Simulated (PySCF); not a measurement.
Ligand series L-Cu-X. Isolated molecules, 0 K electronic values unless said otherwise. One relaxed conformer stands for each flexible species; it need not be the lowest. Multiplicities are imposed; where one is given, others were not computed.

All values below come from PySCF 2.14.0 with B3LYP-D3(BJ)/def2-TZVP // TPSS-D3(BJ)/def2-SVP. All candidates: neutral, multiplicity 1. B3LYP has the VWN-RPA correlation part, as in Gaussian. 

| Property | Value |
|---|---|
| HOMO | -6.45 eV |
| HOMO–LUMO gap | 3.94 eV |
| LUMO | -2.51 eV |

### Question
Which member has these values?
A. [Cu(NH3)(F)]
B. [Cu(H2O)(OH)]
C. [Cu(NH3)(H)]
D. [Cu(CO)(CH3)]

### Answer
D, [Cu(CO)(CH3)]. The others give [Cu(H2O)(OH)]: -5.70 eV, 4.22 eV, -1.48 eV; [Cu(NH3)(H)]: -5.55 eV, 4.81 eV, -0.74 eV; [Cu(NH3)(F)]: -6.18 eV, 5.04 eV, -1.14 eV
